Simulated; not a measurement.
A set of 12 reactions (redistribution), with CCSD(T)/CBS values in kJ/mol:

```csv
reaction,ΔE
`N[SiH2][SiH](O)F` + `C[O][Zn][OH]` → `CO[SiH2][SiH](O)F` + `[NH2][Zn][OH]`,-31.5
`C#CBN` + `CO[SiH](Cl)[GeH3]` → `N[BH][GeH3]` + `C#C[SiH](Cl)OC`,12.1
`[CH3][GeH]([OH])[F]` + `C[B](F)[AlH2]` → `[CH3][Ge]([CH3])([OH])[F]` + `F[BH][AlH2]`,10.1
`CCNBN` + `N[CH]([SiH3])[GeH3]` → `NBC(N)[SiH3]` + `CC[NH][GeH3]`,77.5
`O[SiH](O)F` + `[BH2][Zn][S][SiH3]` → `O[SiH](O)S[SiH3]` + `[BH2][Zn][F]`,111.5
`[NH2][Zn][AlH][F]` + `BN(C)C` → `C[N](C)[AlH][F]` + `[BH2][Zn][NH2]`,120.0
`CC[Si](N)(N)Cl` + `C[Se]C#N` → `N#C[Si](N)(N)Cl` + `CC[Se]C`,-33.5
`C[SiH2][SiH2]Cl` + `B[S][Al]([F])[F]` → `BS[SiH2][SiH2]C` + `[F][Al]([F])[Cl]`,-4.9
`N[SiH](N)F` + `B[SiH](C)S` → `B[SiH](N)F` + `C[SiH](N)S`,21.5
`O[SiH2]N[Si](O)(Cl)Cl` + `[OH][GeH2][SiH](O)Cl` → `O[SiH](Cl)[Si](O)(Cl)Cl` + `O[SiH2][NH][GeH2][OH]`,67.3
`[Cl][Sn][Cl]` + `C[CH](C)[Sn][OH]` → `C[CH](C)[Sn][Cl]` + `[OH][Sn][Cl]`,-9.8
`N[SiH](N)F` + `N[SiH2]O[SiH3]` → `N[SiH2]O[SiH](N)F` + `N[SiH3]`,-1.3
```

Computed with an electronic-structure code on PBE0-D4/def2-TZVP structures; ΔE is electronic, products minus reactants. CBS: MP2 limit from def2 TZ/QZ plus the TZ coupled-cluster correction, frozen cores. This one scheme is used for every species. DFT in def2-TZVPP. B3LYP here is the variant with VWN-RPA as its local correlation; programs differ in this. Elements past krypton have def2 core potentials. For Ge, Se, Sn outer-core shells are correlated without core-valence functions, which leaves a few kJ/mol of doubt a bond. Scalar relativity is left out up to krypton. Each species was taken in one conformer, which may not be the lowest. Close contacts that the SMILES don't draw, and that count in the energies: H···Al 1.92 Å in `B[S][Al]([F])[F]`.

(1) Give the mean, mean absolute and largest difference (level minus CCSD(T)/CBS, kJ/mol) for: PBE-D4, r2SCAN-D4, PBE0-D4, B3LYP-D4, PBE, r2SCAN, PBE0, MP2/def2-TZVPP, SCS-MP2/def2-TZVPP, CCSD(T)/def2-TZVPP, HF/def2-QZVPP, SCS-MP2/def2-QZVPP, MP2/CBS(def2), CCSD/CBS(def2). (An estimate is asked.)

The largest T1 diagnostic in the set is 0.017, for `C[O][Zn][OH]` (customary mark 0.02).

CCSD(T)/CBS is a level of theory with its own doubt, and the functionals carry their triple-zeta basis error, so these figures describe this set and don't rank the functionals.

Results:

(1) The program gave:
```csv
level,mean,mean absolute,largest
PBE-D4,2.5,6.9,-17.1
r2SCAN-D4,2.6,3.8,8.0
PBE0-D4,2.8,4.3,10.0
B3LYP-D4,0.6,3.8,8.3
PBE,3.5,6.9,-13.5
r2SCAN,2.9,3.8,8.5
PBE0,3.8,4.4,10.3
MP2/def2-TZVPP,-1.4,1.7,-5.7
SCS-MP2/def2-TZVPP,-2.0,2.5,-5.7
CCSD(T)/def2-TZVPP,-0.4,1.2,-2.6
HF/def2-QZVPP,-0.1,5.3,-16.1
SCS-MP2/def2-QZVPP,-1.8,2.2,-5.1
MP2/CBS(def2),-1.0,1.4,-4.5
CCSD/CBS(def2),-0.1,1.1,2.3
```

Wall times of runs on species here (3 to 15 atoms): PBE-D4/def2-TZVPP single point (47 runs), 0.65 to 9 s each on 2 to 8 threads, plus one NVIDIA H100 GPU for 7 of the runs; r2SCAN-D4/def2-TZVPP single point (47 runs), 1.2 to 17 s each on 2 to 8 threads, plus one NVIDIA H100 GPU for 7 of the runs; PBE0-D4/def2-TZVP relaxation (47 runs), 4 s to 2.2 min each on 2 to 8 threads, plus one NVIDIA H100 GPU for 10 of the runs; PBE0-D4/def2-TZVP vibrational analysis (34 runs), 12 s to 7.8 min each on 2 to 8 threads, plus one NVIDIA H100 GPU for 2 of the runs. They ran on various AMD EPYC, Arm Neoverse and Intel Xeon processors (where recorded). Some hosts and some GPUs were shared, so the times are rough. The program was a development build.
